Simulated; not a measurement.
CH4Si, SMILES `C[SiH]` (charge 0, multiplicity 1).

Z-matrix (Å, degrees):
```
C
H 1 1.0904
H 1 1.0976 2 109.03
H 1 1.0978 2 108.99 3 114.64
Si 1 1.8925 2 113.79 4 122.57
H 5 1.5307 1 94.20 2 179.88
```
Charge 0, multiplicity 1.

Give the natural occupations of the active orbitals, the CASSCF energy and the corrected energy for frozen-core fic-MRCISD+Q@CASSCF(2e,2o)/cc-pVTZ // PBE0-D3(BJ)/def2-TZVP.


```
Property                        Value
-----------------------  ------------
natural occupations        1.90, 0.10
CASSCF energy            -329.1137 Ha
corrected energy         -329.4199 Ha
weight of the reference         0.902
```
